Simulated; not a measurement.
Reactions of CH$_{4}$OSSi, SMILES `O=C([SiH3])S`.

Computed with an electronic-structure code on PBE0-D4/def2-TZVP structures; ΔE is electronic, products minus reactants. CCSD(T)/CBS adds triple-zeta CCSD(T) − MP2 to the extrapolated MP2 energy (def2 sets, frozen cores). This one scheme is used for every species, atoms too. DFT in def2-TZVPP. No spin–orbit coupling; open shells (•) take unrestricted orbitals. Spin–orbit coupling would lower the free atoms: a little for C, O, S, Si. One conformer a species, not always the lowest.

```json
{"reaction": "`O=C([SiH3])S` + `[SiH3]S` → `O=C([SiH3])S[SiH3]` + H₂S", "CCSD(T)/CBS(def2) (kJ/mol)": "-8"}
{"reaction": "`O=C([SiH3])S` → `O[SiH2]C=S`", "CCSD(T)/CBS(def2) (kJ/mol)": "?"}
{"reaction": "`O=C([SiH3])S` → `O=CS[SiH3]`", "CCSD(T)/CBS(def2) (kJ/mol)": "-72"}
{"reaction": "`O=C([SiH3])S` → `O[SiH]1CS1`", "CCSD(T)/CBS(def2) (kJ/mol)": "-202"}
{"reaction": "`O=C([SiH3])S` → C• + 4 H• + O• + S• + Si•", "CCSD(T)/CBS(def2) (kJ/mol)": "?"}
{"reaction": "`O=C([SiH3])S` → `S[SiH]1CO1`", "CCSD(T)/CBS(def2) (kJ/mol)": "-85"}
{"reaction": "`O=C([SiH3])S` + `O[SiH3]` → `O=C(S)O[SiH3]` + SiH₄", "CCSD(T)/CBS(def2) (kJ/mol)": "-16"}
{"reaction": "`O=C([SiH3])S` → `CS[Si]O`", "CCSD(T)/CBS(def2) (kJ/mol)": "-183"}
{"reaction": "`O=C([SiH3])S` → `C1O[SiH2]S1`", "CCSD(T)/CBS(def2) (kJ/mol)": "-144"}
{"reaction": "`O=C([SiH3])S` + `C=C[SiH3]` → `C=C[SiH2]C(=O)S` + SiH₄", "CCSD(T)/CBS(def2) (kJ/mol)": "?"}
```

Fill in the missing values. (Estimate.)

Computed: `O=C([SiH3])S` → `O[SiH2]C=S`: -108.9 kJ/mol; `O=C([SiH3])S` → C• + 4 H• + O• + S• + Si•: +2728.9 kJ/mol; `O=C([SiH3])S` + `C=C[SiH3]` → `C=C[SiH2]C(=O)S` + SiH₄: -7.0 kJ/mol.

Largest T1 diagnostic: 0.017, for `O=C([SiH3])S`.

Wall times of runs on species here (3 to 12 atoms): PBE0-D4/def2-TZVPP single point (15 runs), 0.25 to 4.2 s each; PBE0-D4/def2-TZVP vibrational analysis (12 runs), 2.9 s to 2.2 min each. They ran on 2 to 4 threads of various AMD EPYC, Arm Neoverse and Intel Xeon processors (where recorded). Some hosts were shared, so the times are rough. The program was a development build.
